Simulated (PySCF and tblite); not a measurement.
C₇H₁₃N₃, numbered as in [CH3:1][CH2:2][C:3]([CH3:4])([CH3:5])[n:6]1[cH:7][n:8][n:9][cH:10]1.

Search: ETKDG and KDG, MMFF94s, GFN2-xTB, 90 starts; geometries at GFN2-xTB. Energies: PBE0-D3(BJ)/pcSseg-1 (IEF-PCM, chloroform), with GFN2-xTB thermal terms (modes under about 100 cm⁻¹ blended into free rotors). Symmetry numbers and mirror images are counted. Conformers within 3 kcal/mol (GFN2-xTB free energy) were kept, 7 at most. GIAO shieldings: PBE0/pcSseg-1 (IEF-PCM, chloroform). Shifts are against TMS (¹H), TMS (¹³C), NH3 (¹⁵N) at the same level. (PySCF 2.14, tblite 0.8.)

Problem. List the conformer-averaged shifts at 298.15 K.

Solution. ¹H: 8.17 (H7/H10, 2H), 1.88 (H2, 2H), 1.63 (H4/H5, 6H), 0.79 (H1, 3H) ppm. ¹³C: 146.8 (C7/C10), 57.4 (C3), 41.3 (C2), 30.4 (C4/C5), 10.2 (C1) ppm. ¹⁵N: 351.4 (N8/N9), 229.8 (N6) ppm.

Problem. How do the conformers differ?

Solution. Torsions listed: C1–C2–C3–N6, C2–C3–N6–C7. Of a mirror pair one member is shown.
```csv
conformer,shape,weight %
1,"-57°, -58°",78.2
2,"180°, -75°",17.7
3,"180°, 180°",4.1
```

```csv
signal,1,2,3,average
H1,0.68,1.14,1.25,0.79
H2,1.89,1.79,2.01,1.88
H4/H5,1.62,1.68,1.56,1.63
H7/H10,8.16,8.19,8.26,8.17
C1,9.8,12.2,11.0,10.2
C2,40.5,45.7,37.4,41.3
C3,57.3,58.0,58.4,57.4
C4/C5,30.9,28.1,30.9,30.4
C7/C10,146.9,146.0,146.3,146.8
N6,227.7,237.8,235.5,229.8
N8/N9,351.6,350.8,350.1,351.4
```

Problem. Which signal moves most, for its nucleus, between 150 and 400 K through the change of populations alone?

Solution. H1: 0.70 ppm at 150 K, 0.73 ppm at 200 K, 0.76 ppm at 250 K, 0.79 ppm at 298.15 K, 0.83 ppm at 400 K.

Unscaled ¹⁵N shifts at such levels can be off by tens of ppm; differences between conformers or isomers are more reliable. Shifts are unscaled: against experiment ¹³C can be off by 15 ppm or more and ¹H by 0.8 ppm.


¹⁵N shifts are against a computed isolated NH3 molecule, about 20 ppm from the liquid.

Run time: the calculation behind this (23 atoms in its input) needed 2.4 min (wall time) on one thread of Intel Xeon Platinum 8581C. The host was shared with other jobs, which can slow a run.
